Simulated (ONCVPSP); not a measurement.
**PBE ONCV dataset for Md, scalar-relativistic all-electron reference.**

mendelevium (Md), optimised norm-conserving Vanderbilt (ONCV), made with ONCVPSP 4.0.1 (PBE, scalar-relativistic). Core [Xe] 4f14 5d10, reference 5f13 6s2 6p6 (charge +2). Waves: 6s: rc 1.30 bohr, ncon 3, nbas 7, qcut 4.7 1/bohr, 3 projectors, debl 2.4 Ha; 6p: rc 2.60 bohr, ncon 4, nbas 8, qcut 4.4 1/bohr, 2 projectors, debl 3.6 Ha; d scattering state at 0.23 Ha: rc 2.60 bohr, ncon 4, nbas 8, qcut 4.3 1/bohr, 2 projectors, debl 1.7 Ha; 5f: rc 1.30 bohr, ncon 4, nbas 8, qcut 15.1 1/bohr, local. Local part: the f channel. Core correction: Teter function fitted to the true core (icmod 2), fcfact 0.25.

In the s channel the program set the typed energies aside and used -2.832, 0.250, 2.650 Ha. In the p channel the program set the typed energies aside and used -1.477, 0.050 Ha. In the d channel the program set the typed energies aside and used 0.050, 1.750 Ha.

All-electron outer shells of the reference configuration (PBE, scalar-relativistic, ld1.x):

```
shell  level (eV)  outermost node (bohr)  outermost maximum (bohr)
   6p      -40.20                   0.75                      1.38
   5f      -20.32                   0.36                      0.81
```

What the tests gave:

| Quantity | Value |
| --- | --- |
| Ghost test | ghosts flagged at negative energy: s at -96.6 eV, p at -120.5 eV; GHOST(+) flagged for d at 39.7 eV; a true bound ghost makes a file unfit for plane-wave use |
| Largest excitation error | +195 meV (all-electron minus pseudo) for 5f11 6s2 6p6, out of 4 test configurations |
| rms error of d²Exc/dni dnj | 4.86 mHa without and 1.51 mHa with the model core |

Generation and tests took about 6.9 s on one core of a shared server CPU.
